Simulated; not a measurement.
Values are calculated unless marked as measured or tabulated.
All-electron atom: At72+ in [Ne] 3s2 3p1 (the NIST ground configuration). Code: a radial shooting solver on a logarithmic mesh with Libxc functionals. Model: Dirac Kohn-Sham, PBE, spin-unpolarised, spherical densities, point nucleus; open shells fill j = l - 1/2 first.

Normalised radial functions P(r) = r R(r) (large component), r in bohr:

```
   r/bohr * 2p1/2, o 2p3/2, + 3d3/2 (the largest magnitude, 4.06, reaches the edge; | marks zero, & curves that meet)
0.0007354 &*
 0.001013 & *
 0.001395 & *
 0.001936 +o *
 0.002666 +o   *
 0.003672 + o    *
 0.005056 +   o     *
 0.006963 +      o      *
 0.009666 |+          o        *
  0.01331 |+                 o         *
  0.01833 |  +                        o          *
  0.02525 |    +                                 o        *
  0.03505 |         +                                      o     *
  0.04826 |                 +                                  o*
  0.06646 |                           +              *   o
  0.09153 |                         *     o   +
   0.1271 |          *   o                      +
    0.175 |  *o                       +
    0.241 *o            +
   0.3318 &   +
   0.4606 &
```

2p1/2: eigenvalue -23112 eV, 0 radial nodes, <r> = 0.0513 bohr, 90 % of the charge inside 0.0858 bohr. 2p3/2: eigenvalue -20440 eV, 0 radial nodes, <r> = 0.0602 bohr, 90 % of the charge inside 0.0975 bohr. 3d3/2 (empty): eigenvalue -8462.6 eV, 0 radial nodes, <r> = 0.133 bohr, 90 % of the charge inside 0.202 bohr.

The run behind this took 0.09 s of wall time on one thread (processor not recorded).
